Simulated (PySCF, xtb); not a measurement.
Al(Cl)2(Me)(OH2) (CH₅AlCl₂O), SMILES O.[CH3][Al]([Cl])[Cl] (of its parts, which are bonded in the computed structure), neutral, multiplicity 1.

Harmonic wavenumbers (cm⁻¹) from GFN2-xTB run with xtb at its own minimum, in rising order: 59, 93, 95, 118, 123, 143, 173, 218, 294, 313, 400, 530, 597, 636, 639, 1342, 1406, 1473, 1483, 2959, 2967, 2979, 3538, 3539.

### Question
What does ωB97X-D3(BJ)/def2-SVP in PySCF 2.14.0 give at its own minimum? (The exact figures need the calculation; the answer reports its results.)

### Answer
86, 123, 136, 157, 173, 199, 257, 420, 431, 520, 570, 653, 672, 717, 743, 1241, 1436, 1439, 1607, 3059, 3156, 3161, 3763, 3849. Paired by order, the mean absolute difference is 113 cm⁻¹ and the zero-point energies are 37.3 and 40.8 kcal/mol.
